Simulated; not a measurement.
Reactions of `[BH2][SnH2][NH2]`.

Program: an electronic-structure code. Geometries: PBE0-D4/def2-TZVP. ΔE: electronic, gas phase. CCSD(T)/CBS is the MP2 limit (def2-TZVPP, def2-QZVPP) plus CCSD(T) − MP2 in def2-TZVPP, frozen cores. This one scheme is used for every species, atoms too. Open shells (•) are unrestricted, without spin–orbit coupling. Spin–orbit coupling would lower the free atoms: a little for B; strongly for Sn. Elements past krypton have def2 core potentials. For Sn outer-core shells are correlated without core-valence functions, so the limit isn't a true one: a few kJ/mol of doubt a bond, and 10 to 20 or more in all where bonds break to atoms. Each species was taken in one conformer, which may not be the lowest.

Task: Order these by ΔE at CCSD(T)/CBS, lowest first. (An estimate is asked.)
A. `[BH2][SnH2][NH2]` + `BF` → `[BH2][SnH2][BH]F` + NH₃
B. `[BH2][SnH2][NH2]` + NH₃ → `[NH2][SnH2][NH2]` + BH₃
C. `[BH2][SnH2][NH2]` + disilane → `[BH2][SnH2][SiH2][SiH3]` + NH₃
D. `[BH2][SnH2][NH2]` + HCl → `[NH2][SnH2][Cl]` + BH₃
E. `[BH2][SnH2][NH2]` → B• + 6 H• + N• + Sn•
F. `[BH2][SnH2][NH2]` + CH₄ → `[BH2][SnH2][CH3]` + NH₃
G. `[BH2][SnH2][NH2]` + `CNCN` → `BN(C)CN` + `[NH2][SnH3]`
H. `[BH2][SnH2][NH2]` + `[CH3][Al]([CH3])[NH2]` → `B[NH][Al]([CH3])[CH3]` + `[NH2][SnH3]`

Result: G (-166.6 kJ/mol), H (-141.1 kJ/mol), D (-112.9 kJ/mol), C (-52.8 kJ/mol), B (-7.5 kJ/mol), A (+2.2 kJ/mol), F (+12.8 kJ/mol), E (+2559.1 kJ/mol).

Largest T1 diagnostic: 0.015, for `[BH2][SnH2][BH]F`.

Wall times of runs on species here (2 to 14 atoms): PBE0-D4/def2-TZVPP single point (17 runs), 0.2 to 3.8 s each; PBE0-D4/def2-TZVP relaxation (17 runs), 0.65 to 86 s each; MP2/def2-QZVPP single point (11 runs), 3.2 to 34 s each; PBE0-D4/def2-TZVP vibrational analysis (14 runs), 1.5 s to 3.2 min each. They ran on 2 to 4 threads of various AMD EPYC and Arm Neoverse processors (where recorded). Some hosts were shared with other jobs. The program was a development build.
